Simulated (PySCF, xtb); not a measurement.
C5H5F, SMILES C=C=C/C=C/F. Atoms are numbered in the order given.

```xyz
11

C     -0.7751    -2.6384     0.0000
C      0.1321    -1.6964     0.0000
C      1.0434    -0.7431     0.0000
C      0.8026     0.7061     0.0000
C     -0.4015     1.2873     0.0000
F     -0.5427     2.6166     0.0000
H     -1.1718    -3.0533     0.9350
H     -1.1718    -3.0533    -0.9350
H      2.0963    -1.0511     0.0000
H      1.6801     1.3584     0.0000
H     -1.3581     0.7560     0.0000
```

The structure is a stationary point at B3LYP-D3(BJ)/def2-SVP. The structure was generated by enumeration; whether it is a known compound was not checked. Other conformers were not sampled.

Level of theory: C-PCM-M06-2X/def2-SVP in PySCF.

The values are the electrostatic part of the solvation free energy, E(continuum) − E(gas) at the gas-phase geometry, in a cavity of scaled van der Waals radii (PySCF's table); cavitation and dispersion terms are not included. In vacuum the orbital gap is 7.68 eV. The dipole moment in vacuum is 1.43 D.

```csv
solvent,ε,ΔG(elec) (kcal/mol),dipole (D),gap (eV)
water,78.36,-3.2,1.74,7.71
acetone,20.49,-3.1,1.72,7.71
cyclohexanone,15.62,-3.0,1.72,7.71
```

For comparison, GFN2-xTB/ALPB(water) (xtb, at the GFN2-xTB geometry, all terms of that model) gives -2.3 kcal/mol.
